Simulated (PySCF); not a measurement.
Geometries of 3 isomers of C3H8OSi, from PySCF, PBE0-D3(BJ)/def2-SVP geometry optimisation, gas phase. One conformer each, no zero-point energy, no frequencies.

Task: Which is lowest in electronic energy at this level?
A.
```xyz
13
angstrom
C     -2.217    0.051   -0.265
Si    -0.626    0.190    0.705
C      0.822   -0.314   -0.491
C      2.254   -0.053   -0.101
O      0.531   -0.848   -1.539
H     -2.236    0.799   -1.072
H     -3.102    0.200    0.371
H     -2.270   -0.944   -0.730
H     -0.386    1.570    1.236
H     -0.590   -0.750    1.871
H      2.935   -0.540   -0.813
H      2.438    1.034   -0.100
H      2.450   -0.409    0.923
```
B.
```xyz
13
angstrom
C     -2.242    0.113    0.345
C     -0.759    0.116    0.175
C     -0.079   -0.860   -0.436
O      1.258   -0.918   -0.625
Si     2.387    0.244   -0.185
H     -2.707    0.993   -0.130
H     -2.528    0.141    1.410
H     -2.695   -0.786   -0.099
H     -0.210    0.976    0.582
H     -0.588   -1.736   -0.854
H      3.694   -0.285   -0.655
H      2.078    1.548   -0.843
H      2.400    0.432    1.297
```
C.
```xyz
13
angstrom
C     -0.502    0.951    0.997
C     -0.574   -0.012    0.068
C     -1.842   -0.632   -0.417
O      0.508   -0.546   -0.555
Si     2.115   -0.105   -0.344
H     -1.410    1.338    1.460
H      0.450    1.378    1.324
H     -1.814   -1.720   -0.250
H     -1.943   -0.476   -1.503
H     -2.719   -0.212    0.091
H      2.312    1.340   -0.665
H      2.879   -0.957   -1.292
H      2.551   -0.361    1.061
```

Result: C. That is `C=C(C)O[SiH3]`, 3.3 kcal/mol below the next.

```json
{"SMILES": "C=C(C)O[SiH3]", "atoms numbered as above": "[CH2:1]=[C:2]([CH3:3])[O:4][SiH3:5]", "E (Eh)": "-483.27652", "relative (kcal/mol)": "0.0", "relative (kJ/mol)": "0.0", "dipole (D)": "0.10"}
{"SMILES": "C/C=C/O[SiH3]", "atoms numbered as above": "[CH3:1]/[CH:2]=[CH:3]/[O:4][SiH3:5]", "E (Eh)": "-483.27123", "relative (kcal/mol)": "3.3", "relative (kJ/mol)": "13.9", "dipole (D)": "0.77"}
{"SMILES": "C[SiH2]C(C)=O", "atoms numbered as above": "[CH3:1][SiH2:2][C:3]([CH3:4])=[O:5]", "E (Eh)": "-483.26769", "relative (kcal/mol)": "5.5", "relative (kJ/mol)": "23.2", "dipole (D)": "1.78"}
```

As drawn, the lowest has an Si–O bond and a C=C bond outside aromatic rings, which the highest lacks; the highest has a C=O bond and an Si–C bond, which the lowest lacks.

Timing: 3 timed runs behind this (PBE0-D3(BJ)/def2-SVP geometry optimisation; inputs of 13 atoms) needed 25 to 48 s of wall time each, on one thread of Arm Neoverse V1. The hosts were shared with other jobs.
